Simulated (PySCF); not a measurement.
Level of theory: PBE-D3(BJ)/def2-TZVP // r2SCAN-D4/def2-SVP run with PySCF 2.14.0. All species are isolated molecules in the gas phase. One relaxed conformer stands for a flexible species; it need not be the lowest. Excitations are Tamm–Dancoff values on a coarser integration grid. The basis has no diffuse functions, so Rydberg states are missing or too high.

Reference species (SMILES): `[Br][In]([Br])[CH2]C` (C–C–In–Br torsion 175°) (neutral, multiplicity 1).

```json
{
 "HOMO–LUMO gap": "4.02 eV",
 "S1–T1 gap (TDA)": "0.52 eV",
 "HOMO": "-6.75 eV",
 "S1 oscillator strength": "0.018"
}
```

Changed species: `[In]([CH2]C)([CH2]C)[Br]` (C–C–In–Br torsion 180°, Br–In–C–C torsion -4°) (2 of 3 Br replaced by C2H5; the reference has 1 of 3 Br replaced by C2H5).

Q: What does the change do to the HOMO–LUMO gap, S1–T1 gap (TDA), HOMO and S1 oscillator strength?

A: the HOMO–LUMO gap drops by 0.11 eV, to 3.91 eV; the S1–T1 gap (TDA) falls by 0.38 eV, to 0.14 eV; the HOMO goes up by 0.85 eV, to -5.90 eV; the S1 oscillator strength decreases by 0.018, to 0.000.
